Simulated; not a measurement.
AlH2(CF3) (CH2AlF3). Total charge 0; singlet. Geometry PBE-D4/def2-SVP, basis def2-TZVP.

| run | HOMO (eV) | LUMO (eV) |
| --- | --- | --- |
| A | -7.75 | -2.93 |
| B | -11.59 | -0.14 |
| C | -10.30 | -1.32 |
| D | -10.33 | -1.50 |
| E | -8.81 | -2.21 |
| F | -7.63 | -2.65 |

LC-ωPBE has ω = 0.4 bohr⁻¹.

The runs used B97M-V, BHLYP, CAM-B3LYP, LC-ωPBE, PBE0, r2SCAN. Estimate which is which.

A B97M-V (0 % exact exchange); B LC-ωPBE (range-separated); C CAM-B3LYP (range-separated); D BHLYP (50 % exact exchange); E PBE0 (25 % exact exchange); F r2SCAN (0 % exact exchange). Exact exchange lowers occupied and raises empty levels; among semilocal functionals meta-GGAs tend to open the gap a little, and such runs are hard to tell apart. The gap grows from 4.82 eV (B97M-V) to 11.45 eV (LC-ωPBE).

Timing: 6 timed runs behind this (inputs of 7 atoms) took 1.8 to 4.3 s of wall time each (median 2.4 s), on 4 threads of Intel Xeon Platinum 8259CL. The hosts were shared, so the times are rough. The program was a development build.
